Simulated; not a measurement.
The numbers below are computed, except where a source is named.
Polarisability of the bismuth ion Bi3+, [Hg], at imaginary frequency. Level of theory: non-relativistic Kohn-Sham, LDA (Slater exchange, VWN5 correlation), spin-polarised, spherical densities, point nucleus; relativity is left out, which matters for an element this heavy (a radial shooting solver on a logarithmic mesh with Libxc functionals). Response by self-consistent Sternheimer equations with the Hartree and adiabatic LDA kernel.

| w (hartree) | alpha1(iw) (bohr^3) | alpha2(iw) (bohr^5) |
|---|---|---|
| 0.00266 | 13.90 | 46.32 |
| 0.0143 | 13.88 | 46.31 |
| 0.0360 | 13.80 | 46.22 |
| 0.0697 | 13.54 | 45.95 |
| 0.118 | 12.93 | 45.26 |
| 0.186 | 11.78 | 43.79 |
| 0.280 | 10.03 | 40.98 |
| 0.413 | 7.925 | 36.20 |
| 0.605 | 5.904 | 29.26 |
| 0.892 | 4.250 | 21.02 |
| 1.35 | 2.953 | 13.28 |
| 2.12 | 1.882 | 7.385 |
| 3.59 | 0.9971 | 3.508 |
| 6.94 | 0.3890 | 1.239 |
| 17.5 | 0.09681 | 0.2368 |

Static values: alpha1 = 13.90 bohr^3 (2.059 angstrom^3; uncoupled 27.73), alpha2 = 46.32 bohr^5, alpha3 = 311.0 bohr^7. C6 = 81.17, C8 = 1632, triple-dipole C9 = 742.9 atomic units. One-pole (London) frequency 4 C6 / (3 alpha1^2) = 0.560 hartree, against 1.320 for minus the highest occupied eigenvalue. The dipole shielding factor is 0.964, as the force sum rule N/Z = 0.964 demands.

Run time: the calculation behind this needed 2 s (wall time) on one thread (processor not recorded).
